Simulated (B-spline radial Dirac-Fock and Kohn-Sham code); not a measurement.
Core and valence levels of U⁹⁰⁺

System: uranium as U⁹⁰⁺, 1s2; nuclear rms radius 5.8571 fm (A = 238).

These are calculated numbers from a radial atomic solver; the model is multi-electron Dirac-Fock with separately optimised hole states, Breit and Lamb-shift corrections added in first order. Electron correlation is not included. Energies are counted from the vacuum level.

All terms are in eV, carry their sign (relaxation lowers the binding energy) and add up to the binding energy; ⟨r⟩ is the mean radius of the orbital in the initial state.

```
subshell  −ε (Koopmans)  relaxation    Breit  self-energy  vacuum polarisation  binding energy  ⟨r⟩ (bohr)
      1s       130155.9       -2.49  -329.42      -349.13                86.92        129561.8       0.014
```

For the deepest level, K (1s), the Breit terms make up -0.254 % of the binding energy, QED -0.202 % and orbital relaxation -0.002 %.

Going to the tabulated ground configuration of the next ion removes an electron from K (1s), computed at 129561.8 eV. NIST lists 129569.9 ± 0.7 eV as the ionisation energy of this species (theoretical), +8.11 eV from the computed value.
